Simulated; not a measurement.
Harmonic frequencies (cm⁻¹) at PBE0-D4/def2-TZVP from the program: 111, 126, 148, 198, 262, 267, 430, 452, 591, 603, 625, 750, 808, 816, 1553, 1563, 3560, 3563, 3660, 3664, 3901.

Each molecule was computed in one conformer, which needn't be the lowest.

Question: Which molecule is it?
A. `[SiH3][O][InH2]`
B. `[NH2][In]([NH2])[OH]`
C. `C[O][In]([SH])[SH]`
D. `C[CH2][In]([F])[Cl]`

Answer: B.

Wall times of runs on species here: PBE0-D4/def2-TZVP vibrational analysis (4 runs), 1.8 to 7.2 min each. They ran on 2 to 4 threads of various AMD EPYC and Arm Neoverse processors (where recorded). Some shared hosts; development build.
